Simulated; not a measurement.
`C[N](C)[Sc]([F])[F]`. Total charge 0; spin multiplicity 1. Geometry: relaxed with PBE0-D4/def2-TZVP. It is one conformer, not always the lowest.

```xyz
12

C     0.812   -0.808   -0.863
N    -0.004    0.015   -0.003
C    -0.382   -0.672    1.209
Sc   -0.540    1.855   -0.433
F    -1.597    2.750    0.804
F     0.051    2.563   -2.045
H     0.288   -1.727   -1.166
H     1.744   -1.117   -0.367
H     1.087   -0.269   -1.775
H    -0.999   -0.031    1.846
H     0.498   -0.975    1.796
H    -0.958   -1.585    0.997
```

What is the dipole moment at B3LYP/def2-TZVPP? (Estimate.)

Computed: 2.40 D, with components (0.65, -2.25, 0.53) D in this frame, pointing from negative to positive charge.

And with PBE, r2SCAN, ωB97M-V? (An estimate is asked.)

Computed: PBE 2.39 D, r2SCAN 2.39 D, ωB97M-V 2.21 D.

Give the Mulliken charges with B3LYP, ωB97M-V, PBE in def2-TZVPP. (Estimate.)

The program gave:
```json
{"atom": "C1", "B3LYP": "-0.15", "ωB97M-V": "-0.21", "PBE": "-0.16"}
{"atom": "N2", "B3LYP": "-0.32", "ωB97M-V": "-0.32", "PBE": "-0.25"}
{"atom": "C3", "B3LYP": "-0.15", "ωB97M-V": "-0.21", "PBE": "-0.16"}
{"atom": "Sc4", "B3LYP": "0.99", "ωB97M-V": "0.94", "PBE": "0.84"}
{"atom": "F5", "B3LYP": "-0.44", "ωB97M-V": "-0.43", "PBE": "-0.39"}
{"atom": "F6", "B3LYP": "-0.44", "ωB97M-V": "-0.43", "PBE": "-0.39"}
{"atom": "H7", "B3LYP": "0.08", "ωB97M-V": "0.11", "PBE": "0.08"}
{"atom": "H8", "B3LYP": "0.08", "ωB97M-V": "0.11", "PBE": "0.08"}
{"atom": "H9", "B3LYP": "0.09", "ωB97M-V": "0.11", "PBE": "0.10"}
{"atom": "H10", "B3LYP": "0.09", "ωB97M-V": "0.11", "PBE": "0.10"}
{"atom": "H11", "B3LYP": "0.08", "ωB97M-V": "0.11", "PBE": "0.08"}
{"atom": "H12", "B3LYP": "0.08", "ωB97M-V": "0.11", "PBE": "0.08"}
```

B3LYP here is the variant with VWN-RPA as its local correlation; programs differ in this.

Wall times of runs on this molecule (12 atoms): PBE0-D4/def2-TZVPP single point, 4.4 s; B97M-V/def2-TZVPP single point, 14 s; wB97M-V/def2-TZVPP single point, 17 s; PBE0-D4/def2-TZVP relaxation, 27 s; PBE0-D4/def2-TZVP vibrational analysis, 3.9 min. They ran on 4 threads of Arm Neoverse V2. The hosts were shared, and the program was a development build.
